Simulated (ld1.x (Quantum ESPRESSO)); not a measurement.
# Configuration tests for terbium (PAW)

Tb (Z = 65), PAW, made with ld1.x (Quantum ESPRESSO) 7.5 (LDA (PZ), scalar-relativistic). Core [Kr] 4d10, reference 4f9 5s2 5p6 5d0 6s2 6p0. Waves: 5s (bound): rcut 2.10, rcutus 2.65 bohr; 6s (bound): rcut 2.10, rcutus 2.65 bohr; 5p (bound): rcut 2.10, rcutus 2.35 bohr; 6p (bound, empty): rcut 2.10, rcutus 2.35 bohr; 5d (bound, empty): rcut 1.95, rcutus 2.55 bohr; 5d channel at 0.65 Ry: rcut 1.95, rcutus 2.55 bohr; 4f (bound): rcut 0.85, rcutus 0.95 bohr; 4f channel at 0.7 Ry: rcut 0.85, rcutus 0.95 bohr. Local part: all-electron potential smoothed inside 0.85 bohr (lloc = -1). Core correction: a·sin(br)/r model core, default radius (ld1.x builds one for every PAW set, though the input has nlcc=.false.). Augmentation charge: PSQ, inside the norm-conserving radii.

Energies are relative to the spin-unpolarised reference configuration 4f9 5s2 5p6 5d0 6s2 6p0; without spin polarisation the order of configurations can differ from experiment. Spin-polarised rows fill each open shell by Hund’s rule, majority spin first.

Its overlap operator is not positive definite in a basis up to 400 Ry (lowest eigenvalue s -0.41, p -0.42), so the file is unfit for use: the generalised eigenproblem breaks down once the basis is large enough, and its test numbers describe a broken file.

```csv
valence configuration,charge,ΔE all-electron (eV),error AE − PS (meV)
4f9 5s2 5p6 5d0 6s1 6p0,+1,6.377,-3.8
4f9 5s2 5p6 5d0 6s0 6p0,+2,18.108,-6.9
4f8 5s2 5p6 5d0 6s0 6p0,+3,43.733,-193
4f9 5s2 5p6 5d1 6s1 6p0,0,2.481,-2.1
4f9 5s2 5p5 5d0 6s2 6p0,+1,30.182,-78
4f9 5s2 5p6 5d0.5 6s1.5 6p0,0,1.221,-0.8
4f9 5s1 5p6 5d0 6s2 6p0,+1,53.409,-104
4f9 5s2 5p6 5d0 6s2 6p0 (spin-polarised),0,-4.174,+0.4
4f9 5s2 5p6 5d0 6s1 6p0 (spin-polarised),+1,1.924,-6.0
```

The ghost test of this file was not conclusive.

Run time: the run behind this took 3.1 s of wall time on one thread (processor not recorded).
